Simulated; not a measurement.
At V, configuration [Hg] 6p1. All-electron calculation, scalar-relativistic Kohn-Sham, r2SCAN, spin-unpolarised, spherical densities, finite nucleus; meta-GGA in the generalised Kohn-Sham scheme; Fermi nuclear charge, rms radius 5.5391 fm. Program: a radial shooting solver on a logarithmic mesh with Libxc functionals.

Radial electron density D(r) = 4 pi r^2 rho(r):

```
   r/bohr * D(r) (the largest magnitude, 163, reaches the edge; | marks zero)
 0.002419 |               *
 0.002839 |                  *
 0.003332 |                     *
 0.003878 |                        *
 0.004551 |                            *
 0.005299 |                                *
 0.006218 |                                   *
 0.007297 |                                     *
 0.008495 |                                       *
 0.009968 |                                       *
   0.0116 |                                       *
  0.01362 |                                      *
  0.01598 |                                    *
  0.01861 |                                   *
  0.02183 |                                   *
  0.02542 |                                      *
  0.02983 |                                          *
    0.035 |                                                *
  0.04075 |                                                    *
  0.04782 |                                                      *
  0.05567 |                                                    *
  0.06533 |                                               *
  0.07666 |                                           *
  0.08925 |                                          *
   0.1047 |                                              *
   0.1229 |                                                  *
   0.1431 |                                                  *
   0.1679 |                                           *
   0.1955 |                                  *
   0.2294 |                             *
   0.2692 |                               *
   0.3134 |                                  *
   0.3678 |                                 *
   0.4281 |                           *
   0.5024 |                  *
   0.5896 |            *
   0.6864 |          *
   0.8055 |         *
   0.9377 |       *
      1.1 |     *
    1.291 |   *
    1.503 |  *
    1.764 | *
    2.054 |*
     2.41 *
    2.828 *
    3.293 *
    3.864 *
    4.498 *
    5.279 *
    6.195 *
```

D(r) has 4 maxima, at r = 0.00997, 0.0471, 0.131, 0.334 bohr, and minima at 0.0195, 0.0837, 0.237 bohr, inside which lie 1.86, 10.92, 30.09 electrons.

Time and hardware: the run behind this needed 0.16 s (wall time) on one thread (processor not recorded).
